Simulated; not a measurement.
Isolated molecules relaxed with PBE0-D4/def2-TZVP; ΔE leaves out vibrations. CCSD(T)/CBS is the MP2 limit (def2-TZVPP, def2-QZVPP) plus CCSD(T) − MP2 in def2-TZVPP, frozen cores. DFT in def2-TZVPP. B3LYP here is the variant with VWN-RPA as its local correlation; programs differ in this. For Ge outer-core shells are correlated without core-valence functions, which leaves a few kJ/mol of doubt a bond. Scalar relativity is left out up to krypton. One conformer a species, not always the lowest.

`C[SiH](S)CO` + `[SiH3][NH][GeH3]` → `C[SiH](S)N[SiH3]` + `O[CH2][GeH3]`  (redistribution)

`C[SiH](S)CO`:

Cartesian coordinates in Å:
```
C 1.428 1.039 0.647
Si -0.203 0.593 -0.139
S -0.038 0.293 -2.266
C -0.927 -0.999 0.571
O -2.045 -1.454 -0.167
H 1.830 1.955 0.210
H 2.162 0.242 0.506
H 1.303 1.197 1.722
H -1.184 1.704 -0.041
H 0.925 -0.640 -2.171
H -0.142 -1.770 0.633
H -1.266 -0.823 1.598
H -1.844 -1.337 -1.103
```

`[SiH3][NH][GeH3]`:

Z-matrix (Å, degrees):
```
Si
N 1 1.718
H 1 1.489 2 110.3
H 1 1.486 2 107.3 3 119.9
H 1 1.492 2 114.2 3 -120.6
Ge 2 1.839 1 127.5 3 -145.3
H 2 1.009 1 117.0 3 48.6
H 6 1.538 2 108.4 1 146.5
H 6 1.534 2 106.7 1 26.5
H 6 1.543 2 111.7 1 -93.5
```

`C[SiH](S)N[SiH3]`:

```xyz
14

C     1.265   -0.425    1.089
Si    0.203   -1.166   -0.247
S    -1.173   -2.625    0.512
N    -0.613    0.121   -1.050
Si   -0.528    1.820   -0.753
H     1.809   -1.216    1.608
H     0.662    0.110    1.827
H     1.995    0.274    0.670
H     1.012   -1.987   -1.186
H    -1.820   -1.758    1.310
H    -1.283   -0.157   -1.753
H     0.868    2.324   -0.858
H    -1.024    2.187    0.602
H    -1.373    2.496   -1.771
```

`O[CH2][GeH3]`:

```xyz
9

O     1.138   -0.852   -0.892
C     0.225    0.216   -0.720
Ge   -0.598    0.031    1.058
H     1.546   -0.772   -1.758
H    -0.571    0.203   -1.476
H     0.721    1.193   -0.775
H    -1.353   -1.303    1.153
H    -1.590    1.192    1.262
H     0.483    0.092    2.147
```

Q: Is it downhill or uphill in electronic energy at CCSD(T)/CBS, and by how much? (Estimate.)

A: the program gave: Downhill: ΔE = -45.4 kJ/mol.

Q: What do these levels give: PBE-D4, PBE0-D4, B3LYP-D4, ωB97X-V, PBE, r2SCAN, CCSD/def2-TZVPP, CCSD(T)/def2-TZVPP, HF/def2-QZVPP, MP2/def2-QZVPP, SCS-MP2/def2-QZVPP, HF/CBS(def2)? (An estimate is asked.)

A: the program gave: PBE-D4 -38.6, PBE0-D4 -41.4, B3LYP-D4 -44.3, ωB97X-V -41.8, PBE -37.2, r2SCAN -42.2, CCSD/def2-TZVPP -44.3, CCSD(T)/def2-TZVPP -43.0, HF/def2-QZVPP -46.1, MP2/def2-QZVPP -45.4, SCS-MP2/def2-QZVPP -44.5, HF/CBS(def2) -46.2 kJ/mol.

Largest T1 diagnostic among the species: 0.011.

Wall times of runs on species here (9 to 14 atoms): PBE-D4/def2-TZVPP single point (4 runs), 1.3 to 3.3 s each on 2 to 4 threads, plus one NVIDIA H100 GPU for one of the runs; B3LYP-D4/def2-TZVPP single point (4 runs), 1.8 to 7 s each on 2 to 4 threads, plus one NVIDIA H100 GPU for one of the runs; PBE0-D4/def2-TZVP relaxation (4 runs), 8 to 82 s each on 2 to 4 threads, plus one NVIDIA H100 GPU for one of the runs; PBE0-D4/def2-TZVP vibrational analysis (2 runs), 52 s to 2.2 min each on 2 threads. They ran on various AMD EPYC and Arm Neoverse processors (where recorded). Some hosts and some GPUs were shared, so the times are rough. The program was a development build.
